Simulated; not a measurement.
## Nudged elastic band run: CH₃AlFO, charge -1

The input (input.yaml):

```yaml
crystal:
  periodic: [false, false, false]
  atoms:
    - { symbol: C, position_ang: [-0.263077, 0.822882, -0.24146] }
    - { symbol: Al, position_ang: [0.403266, -0.973668, 0.361745] }
    - { symbol: O, position_ang: [1.618128, -1.323234, 1.357945] }
    - { symbol: F, position_ang: [-0.602044, -2.10491, -0.413848] }
    - { symbol: H, position_ang: [-1.1232, 0.757756, -0.917706] }
    - { symbol: H, position_ang: [-0.559608, 1.441274, 0.615297] }
    - { symbol: H, position_ang: [0.526535, 1.379889, -0.761972] }
total_charge: -1
magnetization:
  spin_polarized: true
basis:
  gaussian: { orbitals: def2-SVP }
hamiltonian:
  xc: hf
neb:
  order_check: false
  images: 9
  f_tol: 0.05
  max_iterations: 60
  final_atoms:
    - { symbol: C, position_ang: [-0.4942382, 0.78283704, -0.89883074] }
    - { symbol: Al, position_ang: [-0.00983989, -0.64369729, 0.11774537] }
    - { symbol: O, position_ang: [0.96451738, -0.62914307, 1.56936056] }
    - { symbol: F, position_ang: [-0.41504875, -2.26571504, -0.15356949] }
    - { symbol: H, position_ang: [-1.10675974, 0.72112183, -1.80211271] }
    - { symbol: H, position_ang: [1.26710205, 0.21901064, 1.84620786] }
    - { symbol: H, position_ang: [-0.20573285, 1.81557488, -0.67879984] }
  initial_path:
    images:
      - { positions_ang: [[-0.263077, 0.822882, -0.24146], [0.403266, -0.973668, 0.361745], [1.618128, -1.323234, 1.357945], [-0.602044, -2.10491, -0.413848], [-1.1232, 0.757756, -0.917706], [-0.559608, 1.441274, 0.615297], [0.526535, 1.379889, -0.761972]] }
      - { positions_ang: [[-0.30014525, 0.83558271, -0.29062952], [0.38434416, -0.9432811, 0.36879339], [1.57348668, -1.26369895, 1.39522116], [-0.59681187, -2.08964939, -0.42410488], [-1.13965778, 0.7500776, -0.985974], [-0.41278318, 1.31218184, 0.73631017], [0.49156724, 1.39877629, -0.79961533]] }
      - { positions_ang: [[-0.33721351, 0.84828342, -0.33979903], [0.36542233, -0.9128942, 0.37584178], [1.52884536, -1.2041639, 1.43249733], [-0.59157974, -2.07438879, -0.43436176], [-1.15611556, 0.74239921, -1.05424199], [-0.26595836, 1.18308968, 0.85732334], [0.45659948, 1.41766359, -0.83725867]] }
      - { positions_ang: [[-0.37428176, 0.86098413, -0.38896855], [0.34650049, -0.88250731, 0.38289018], [1.48420404, -1.14462884, 1.46977349], [-0.58634761, -2.05912818, -0.44461864], [-1.17257335, 0.73472081, -1.12250999], [-0.11913354, 1.05399751, 0.97833652], [0.42163172, 1.43655088, -0.874902]] }
      - { positions_ang: [[-0.41135001, 0.87368484, -0.43813806], [0.32757866, -0.85212041, 0.38993857], [1.43956273, -1.08509379, 1.50704966], [-0.58111548, -2.04386758, -0.45487553], [-1.18903113, 0.72704241, -1.19077799], [0.02769128, 0.92490535, 1.09934969], [0.38666397, 1.45543818, -0.91254533]] }
      - { positions_ang: [[-0.44841827, 0.88638555, -0.48730758], [0.30865682, -0.82173351, 0.39698696], [1.39492141, -1.02555874, 1.54432582], [-0.57588335, -2.02860697, -0.46513241], [-1.20548891, 0.71936401, -1.25904599], [0.17451609, 0.79581319, 1.22036286], [0.35169621, 1.47432547, -0.95018867]] }
      - { positions_ang: [[-0.45758225, 0.86567585, -0.56961221], [0.24495748, -0.78612627, 0.34113864], [1.3088406, -0.9462756, 1.54933277], [-0.54371643, -2.07602859, -0.40281982], [-1.18574308, 0.71971558, -1.36765933], [0.39303329, 0.68045268, 1.34553186], [0.2402104, 1.54257535, -0.8959109]] }
      - { positions_ang: [[-0.46674624, 0.84496615, -0.65191685], [0.18125814, -0.75051902, 0.28529032], [1.2227598, -0.86699247, 1.55433972], [-0.51154951, -2.1234502, -0.34050724], [-1.16599724, 0.72006714, -1.47627268], [0.61155048, 0.56509217, 1.47070086], [0.12872458, 1.61082523, -0.84163314]] }
      - { positions_ang: [[-0.47591023, 0.82425644, -0.73422148], [0.1175588, -0.71491178, 0.22944201], [1.13667899, -0.78770934, 1.55934667], [-0.47938259, -2.17087181, -0.27819466], [-1.14625141, 0.7204187, -1.58488602], [0.83006767, 0.44973166, 1.59586986], [0.01723877, 1.67907512, -0.78735537]] }
      - { positions_ang: [[-0.48507421, 0.80354674, -0.81652611], [0.05385945, -0.67930453, 0.17359369], [1.05059818, -0.7084262, 1.56435361], [-0.44721567, -2.21829342, -0.21588207], [-1.12650558, 0.72077026, -1.69349936], [1.04858486, 0.33437115, 1.72103886], [-0.09424704, 1.747325, -0.73307761]] }
      - { positions_ang: [[-0.4942382, 0.78283704, -0.89883074], [-0.00983989, -0.64369729, 0.11774537], [0.96451738, -0.62914307, 1.56936056], [-0.41504875, -2.26571504, -0.15356949], [-1.10675974, 0.72112183, -1.80211271], [1.26710205, 0.21901064, 1.84620786], [-0.20573285, 1.81557488, -0.67879984]] }
```

Command:

```bash
$ dft run input.yaml --threads 1 --pin off --max-ram 2048MiB --backend cpu --events-out ev --progress --plain --runs-dir out
```

Output, in part (warnings, iteration lines):

```
NEB end point (image 0): max|allowed force component| = 8.471e-3 eV/Å (the criterion of neb.relax_end_points is 1.000e-2)
NEB end point (image 10): max|allowed force component| = 3.962e-3 eV/Å (the criterion of neb.relax_end_points is 1.000e-2)
NEB iter   1: max|band force component| = 5.529e0 eV/Å  barrier→ = 4.4259 eV  barrier← = 4.0218 eV  Δτ_max = 0.2000 Å  (1553 SCF iters)
NEB iter   2: max|band force component| = 2.208e0 eV/Å  barrier→ = 3.6878 eV  barrier← = 3.2838 eV  Δτ_max = 0.2000 Å  (491 SCF iters)
NEB iter   3: max|band force component| = 1.747e0 eV/Å  barrier→ = 3.6110 eV  barrier← = 3.2070 eV  Δτ_max = 0.1992 Å  (513 SCF iters)
NEB iter   4: max|band force component| = 2.796e0 eV/Å  barrier→ = 3.6354 eV  barrier← = 3.2314 eV  Δτ_max = 0.2000 Å  (636 SCF iters)
NEB iter   5: max|band force component| = 3.831e0 eV/Å  barrier→ = 3.3415 eV  barrier← = 2.9375 eV  Δτ_max = 0.2000 Å  (629 SCF iters)
NEB iter   6: max|band force component| = 3.025e0 eV/Å  barrier→ = 2.9636 eV  barrier← = 2.5596 eV  Δτ_max = 0.1958 Å  (527 SCF iters)
NEB iter   7: max|band force component| = 2.619e0 eV/Å  barrier→ = 2.9260 eV  barrier← = 2.5220 eV  Δτ_max = 0.1985 Å  (584 SCF iters)
NEB iter   8: max|band force component| = 3.239e0 eV/Å  barrier→ = 2.8499 eV  barrier← = 2.4458 eV  Δτ_max = 0.0998 Å  (610 SCF iters)
NEB iter   9: max|band force component| = 1.539e0 eV/Å  barrier→ = 2.8431 eV  barrier← = 2.4390 eV  Δτ_max = 0.1998 Å  (565 SCF iters)
NEB iter  10: max|band force component| = 3.234e0 eV/Å  barrier→ = 3.2643 eV  barrier← = 2.8603 eV  Δτ_max = 0.0994 Å  (600 SCF iters)
NEB iter  11: max|band force component| = 5.127e-1 eV/Å  barrier→ = 3.2754 eV  barrier← = 2.8713 eV  Δτ_max = 0.2000 Å  (468 SCF iters)
NEB iter  12: max|band force component| = 6.411e-1 eV/Å  barrier→ = 2.9027 eV  barrier← = 2.4986 eV  Δτ_max = 0.0989 Å  (553 SCF iters)
NEB iter  13: max|band force component| = 1.874e0 eV/Å  barrier→ = 2.8298 eV  barrier← = 2.4258 eV  CI = image 3  Δτ_max = 0.0998 Å  (595 SCF iters)
NEB iter  14: max|band force component| = 1.517e0 eV/Å  barrier→ = 3.0861 eV  barrier← = 2.6821 eV  CI = image 3  Δτ_max = 0.1975 Å  (560 SCF iters)
NEB iter  15: max|band force component| = 1.694e0 eV/Å  barrier→ = 3.3603 eV  barrier← = 2.9563 eV  CI = image 3  Δτ_max = 0.2000 Å  (535 SCF iters)
NEB iter  16: max|band force component| = 5.077e0 eV/Å  barrier→ = 2.6839 eV  barrier← = 2.2798 eV  CI = image 3  Δτ_max = 0.1007 Å  (585 SCF iters)
NEB iter  17: max|band force component| = 4.430e0 eV/Å  barrier→ = 2.6795 eV  barrier← = 2.2755 eV  CI = image 3  Δτ_max = 0.1891 Å  (582 SCF iters)
NEB iter  18: max|band force component| = 4.441e0 eV/Å  barrier→ = 3.0350 eV  barrier← = 2.6310 eV  CI = image 3  Δτ_max = 0.2000 Å  (589 SCF iters)
NEB iter  19: max|band force component| = 4.428e0 eV/Å  barrier→ = 3.3182 eV  barrier← = 2.9142 eV  CI = image 3  Δτ_max = 0.2000 Å  (569 SCF iters)
NEB iter  20: max|band force component| = 1.646e0 eV/Å  barrier→ = 3.0004 eV  barrier← = 2.5964 eV  CI = image 3  Δτ_max = 0.1005 Å  (558 SCF iters)
NEB iter  21: max|band force component| = 1.922e0 eV/Å  barrier→ = 2.8731 eV  barrier← = 2.4691 eV  CI = image 3  Δτ_max = 0.1009 Å  (543 SCF iters)
NEB iter  22: max|band force component| = 2.019e0 eV/Å  barrier→ = 2.8880 eV  barrier← = 2.4839 eV  CI = image 3  Δτ_max = 0.0991 Å  (583 SCF iters)
NEB iter  23: max|band force component| = 2.240e0 eV/Å  barrier→ = 2.9612 eV  barrier← = 2.5571 eV  CI = image 3  Δτ_max = 0.0990 Å  (538 SCF iters)
NEB iter  24: max|band force component| = 1.987e0 eV/Å  barrier→ = 3.1514 eV  barrier← = 2.7474 eV  CI = image 3  Δτ_max = 0.1995 Å  (585 SCF iters)
NEB iter  25: max|band force component| = 3.867e0 eV/Å  barrier→ = 2.5443 eV  barrier← = 2.1403 eV  CI = image 3  Δτ_max = 0.1009 Å  (650 SCF iters)
NEB iter  26: max|band force component| = 3.663e0 eV/Å  barrier→ = 2.5515 eV  barrier← = 2.1475 eV  CI = image 3  Δτ_max = 0.0830 Å  (572 SCF iters)
NEB iter  27: max|band force component| = 3.902e0 eV/Å  barrier→ = 2.8186 eV  barrier← = 2.4146 eV  CI = image 3  Δτ_max = 0.0414 Å  (521 SCF iters)
NEB iter  28: max|band force component| = 3.788e0 eV/Å  barrier→ = 2.8948 eV  barrier← = 2.4907 eV  CI = image 3  Δτ_max = 0.0826 Å  (587 SCF iters)
NEB iter  29: max|band force component| = 2.793e0 eV/Å  barrier→ = 3.2128 eV  barrier← = 2.8087 eV  CI = image 3  Δτ_max = 0.1656 Å  (602 SCF iters)
NEB iter  30: max|band force component| = 3.032e0 eV/Å  barrier→ = 2.8125 eV  barrier← = 2.4084 eV  CI = image 3  Δτ_max = 0.0827 Å  (559 SCF iters)
NEB iter  31: max|band force component| = 2.819e0 eV/Å  barrier→ = 2.8685 eV  barrier← = 2.4644 eV  CI = image 3  Δτ_max = 0.1675 Å  (592 SCF iters)
NEB iter  32: max|band force component| = 2.720e0 eV/Å  barrier→ = 3.1727 eV  barrier← = 2.7686 eV  CI = image 3  Δτ_max = 0.1971 Å  (553 SCF iters)
NEB iter  33: max|band force component| = 2.172e0 eV/Å  barrier→ = 3.5148 eV  barrier← = 3.1108 eV  CI = image 3  Δτ_max = 0.1995 Å  (566 SCF iters)
NEB iter  34: max|band force component| = 4.625e0 eV/Å  barrier→ = 2.4528 eV  barrier← = 2.0487 eV  CI = image 3  Δτ_max = 0.1013 Å  (682 SCF iters)
NEB iter  35: max|band force component| = 4.006e0 eV/Å  barrier→ = 2.4663 eV  barrier← = 2.0623 eV  CI = image 3  Δτ_max = 0.1006 Å  (532 SCF iters)
NEB iter  36: max|band force component| = 4.186e0 eV/Å  barrier→ = 2.6574 eV  barrier← = 2.2534 eV  CI = image 3  Δτ_max = 0.1011 Å  (538 SCF iters)
NEB iter  37: max|band force component| = 3.960e0 eV/Å  barrier→ = 2.8823 eV  barrier← = 2.4783 eV  CI = image 3  Δτ_max = 0.2000 Å  (600 SCF iters)
NEB iter  38: max|band force component| = 2.412e0 eV/Å  barrier→ = 2.9087 eV  barrier← = 2.5046 eV  CI = image 3  Δτ_max = 0.1013 Å  (652 SCF iters)
NEB iter  39: max|band force component| = 2.729e0 eV/Å  barrier→ = 2.9082 eV  barrier← = 2.5041 eV  CI = image 3  Δτ_max = 0.1298 Å  (508 SCF iters)
NEB iter  40: max|band force component| = 2.985e0 eV/Å  barrier→ = 3.1985 eV  barrier← = 2.7944 eV  CI = image 3  Δτ_max = 0.0649 Å  (610 SCF iters)
NEB iter  41: max|band force component| = 2.807e0 eV/Å  barrier→ = 3.2293 eV  barrier← = 2.8252 eV  CI = image 3  Δτ_max = 0.1295 Å  (586 SCF iters)
NEB iter  42: max|band force component| = 2.457e0 eV/Å  barrier→ = 3.3900 eV  barrier← = 2.9860 eV  CI = image 3  Δτ_max = 0.1991 Å  (541 SCF iters)
NEB iter  43: max|band force component| = 4.488e0 eV/Å  barrier→ = 2.3407 eV  barrier← = 1.9366 eV  CI = image 3  Δτ_max = 0.1005 Å  (549 SCF iters)
NEB iter  44: max|band force component| = 3.762e0 eV/Å  barrier→ = 2.4210 eV  barrier← = 2.0169 eV  CI = image 3  Δτ_max = 0.0990 Å  (592 SCF iters)
NEB iter  45: max|band force component| = 4.469e0 eV/Å  barrier→ = 2.5863 eV  barrier← = 2.1822 eV  CI = image 3  Δτ_max = 0.1009 Å  (604 SCF iters)
NEB iter  46: max|band force component| = 4.100e0 eV/Å  barrier→ = 2.7912 eV  barrier← = 2.3872 eV  CI = image 3  Δτ_max = 0.1979 Å  (510 SCF iters)
NEB iter  47: max|band force component| = 4.487e0 eV/Å  barrier→ = 2.9701 eV  barrier← = 2.5660 eV  CI = image 3  Δτ_max = 0.2000 Å  (546 SCF iters)
NEB iter  48: max|band force component| = 3.391e0 eV/Å  barrier→ = 3.3395 eV  barrier← = 2.9354 eV  CI = image 3  Δτ_max = 0.2000 Å  (543 SCF iters)
NEB iter  49: max|band force component| = 3.571e0 eV/Å  barrier→ = 2.7309 eV  barrier← = 2.3268 eV  CI = image 3  Δτ_max = 0.1009 Å  (606 SCF iters)
NEB iter  50: max|band force component| = 2.952e0 eV/Å  barrier→ = 2.8203 eV  barrier← = 2.4163 eV  CI = image 3  Δτ_max = 0.0981 Å  (554 SCF iters)
NEB iter  51: max|band force component| = 2.890e0 eV/Å  barrier→ = 3.0214 eV  barrier← = 2.6174 eV  CI = image 3  Δτ_max = 0.1003 Å  (554 SCF iters)
NEB iter  52: max|band force component| = 2.722e0 eV/Å  barrier→ = 3.2687 eV  barrier← = 2.8646 eV  CI = image 3  Δτ_max = 0.1996 Å  (537 SCF iters)
NEB iter  53: max|band force component| = 3.091e0 eV/Å  barrier→ = 2.2407 eV  barrier← = 1.8367 eV  CI = image 3  Δτ_max = 0.0877 Å  (595 SCF iters)
NEB iter  54: max|band force component| = 3.086e0 eV/Å  barrier→ = 2.5078 eV  barrier← = 2.1037 eV  CI = image 3  Δτ_max = 0.1002 Å  (588 SCF iters)
NEB iter  55: max|band force component| = 3.131e0 eV/Å  barrier→ = 2.8023 eV  barrier← = 2.3983 eV  CI = image 3  Δτ_max = 0.1994 Å  (591 SCF iters)
NEB iter  56: max|band force component| = 3.271e0 eV/Å  barrier→ = 2.3841 eV  barrier← = 1.9801 eV  CI = image 3  Δτ_max = 0.1020 Å  (616 SCF iters)
NEB iter  57: max|band force component| = 3.367e0 eV/Å  barrier→ = 2.7159 eV  barrier← = 2.3118 eV  CI = image 3  Δτ_max = 0.1002 Å  (621 SCF iters)
NEB iter  58: max|band force component| = 3.521e0 eV/Å  barrier→ = 3.1685 eV  barrier← = 2.7645 eV  CI = image 3  Δτ_max = 0.1013 Å  (524 SCF iters)
NEB iter  59: max|band force component| = 3.133e0 eV/Å  barrier→ = 3.3728 eV  barrier← = 2.9687 eV  CI = image 3  Δτ_max = 0.1987 Å  (597 SCF iters)
NEB iter  60: max|band force component| = 3.227e0 eV/Å  barrier→ = 2.2726 eV  barrier← = 1.8685 eV  CI = image 3  Δτ_max = 0.1008 Å  (577 SCF iters)
Error: NEB band did not converge after 60 iterations: max|band force component| = 3.23e0 eV/Å (threshold 5.0e-2); raise `neb.max_iterations` in a new run, which can start from the last band evaluated (`neb.initial_path`, with `crystal.atoms` and `neb.final_atoms` set to its first and last images), …
```

It did not converge within its limit. The band didn't meet its force threshold, so its energies are provisional: the largest band force was still 3.23 eV/Å, and over the last iterations the top moved between 2.27 and 3.37 eV. Limits of this set-up: an anion without diffuse functions.

Final band (atoms are numbered from 1 in the order of the input):

```
image  path coordinate (Å)  energy (eV)  C1–H6 (Å)  O3–H6 (Å)
    0                 0.00         0.00       1.10       3.60
    1                 0.96         0.10       1.10       4.08
    2                 1.88         0.23       1.14       3.26
    3                 2.80         2.27       2.19       2.94
    4                 3.37         1.13       2.67       2.79
    5                 3.94         0.88       2.98       2.75
    6                 4.52         0.98       3.07       2.47
    7                 5.11         1.97       3.16       1.82
    8                 5.69         1.47       3.26       1.06
    9                 6.27         0.46       3.44       0.94
   10                 6.85         0.40       3.31       0.94
```

The run took 15 min on 1 thread of Arm Neoverse V1, with other jobs on the host, peak memory 0.21 GiB.
